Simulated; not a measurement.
Consider the ligand exchange at the Si–C bond: `OC#CC[SiH3]` + `C=C[Si](N)(O)Cl` → `C=C[Si](N)(Cl)O[SiH3]` + `CC#CO`.

Isolated molecules relaxed with PBE0-D4/def2-TZVP; ΔE leaves out vibrations. CCSD(T)/CBS is the MP2 limit (def2-TZVPP, def2-QZVPP) plus CCSD(T) − MP2 in def2-TZVPP, frozen cores. DFT in def2-TZVPP. One conformer a species, not always the lowest.

`OC#CC[SiH3]`:

Cartesian coordinates in Å:
```
O -2.839 -1.454 -0.386
C -1.807 -0.653 -0.426
C -0.830 0.044 -0.424
C 0.378 0.843 -0.378
Si 1.654 0.039 0.760
H -3.545 -1.111 -0.946
H 0.823 0.950 -1.374
H 0.174 1.853 -0.008
H 1.106 -0.072 2.135
H 2.001 -1.314 0.255
H 2.885 0.876 0.793
```

`C=C[Si](N)(O)Cl`:

```xyz
12

C    -0.986    0.528    1.584
C    -0.944    0.804    0.282
Si    0.229   -0.019   -0.885
N     0.801   -1.456   -0.169
O     1.510    0.903   -1.321
Cl   -0.771   -0.295   -2.664
H    -1.676    1.026    2.259
H    -0.325   -0.211    2.029
H    -1.625    1.555   -0.113
H     1.584   -1.926   -0.596
H     0.141   -2.125    0.196
H     2.062    1.218   -0.602
```

`C=C[Si](N)(Cl)O[SiH3]`:

```xyz
15

C     1.841   -1.740    0.020
C     0.696   -1.692    0.696
Si   -0.492   -0.293    0.557
N    -2.037   -0.852    0.135
Cl   -0.759    0.659    2.367
O     0.169    0.794   -0.462
Si    0.135    2.382   -0.865
H     2.136   -0.936   -0.648
H     2.527   -2.577    0.105
H     0.441   -2.520    1.355
H    -2.870   -0.355    0.401
H    -2.180   -1.449   -0.662
H     0.795    2.524   -2.186
H     0.865    3.188    0.145
H    -1.268    2.866   -0.959
```

`CC#CO`:

```xyz
8

C     1.333   -0.349   -0.279
C    -0.031    0.091   -0.035
C    -1.155    0.453    0.168
O    -2.363    0.921    0.349
H     1.718   -0.926    0.566
H     1.401   -0.974   -1.172
H     1.996    0.509   -0.421
H    -2.898    0.275    0.824
```

```csv
level,ΔE (kJ/mol)
B2PLYP,-114.4
SCS-MP2/def2-TZVPP,-116.6
HF/CBS(def2),-135.3
MP2/CBS(def2),-112.9
```

(1) What does CCSD(T)/CBS give? (An estimate is asked.)

Largest T1 diagnostic among the species: 0.012.

Answers

(1) Computed: -112.5 kJ/mol. The listed levels differ from it by -1.9, -4.1, -22.8, -0.4 kJ/mol.

The D4 term adds −3.2 kJ/mol with B3LYP and −2.3 kJ/mol with PBE0; it sums over pairs of atoms, weighted by their polarisabilities, and B3LYP, whose exchange is more repulsive, gets the larger term. From PBE to PBE0 (25 % exact exchange), in def2-TZVPP and without D4, ΔE moves by −6.5 kJ/mol. In def2-TZVPP, CCSD(T) changes the Hartree–Fock value by +21.6 kJ/mol (the triples alone add +3.2 kJ/mol) and MP2 changes it by +21.2 kJ/mol.

B3LYP here is the variant with VWN-RPA as its local correlation; programs differ in this.

CCSD(T)/CBS has its own doubt, a few kJ/mol and more with outer-core shells, so smaller differences from it don't rank the levels.

Wall times of runs on species here (8 to 15 atoms): PBE0-D4/def2-TZVPP single point (4 runs), 1.5 to 6 s each on 2 to 4 threads, plus one NVIDIA H100 GPU for 2 of the runs; MP2/def2-QZVPP single point (4 runs), 4.1 to 28 s each on 2 to 4 threads, plus one NVIDIA H100 GPU for 2 of the runs; PBE0-D4/def2-TZVP relaxation (4 runs), 12 s to 2.7 min each on 2 to 4 threads, plus one NVIDIA H100 GPU for 2 of the runs; CCSD(T)/def2-TZVPP single point (4 runs), 5.5 to 71 s each on 2 to 4 threads, plus one NVIDIA H100 GPU for 2 of the runs; PBE0-D4/def2-TZVP vibrational analysis (2 runs), 55 s to 1.9 min each on 2 to 4 threads. They ran on AMD EPYC 7R13 or Intel Xeon Platinum 8488C (where recorded). Some hosts and some GPUs were shared, and the program was a development build.
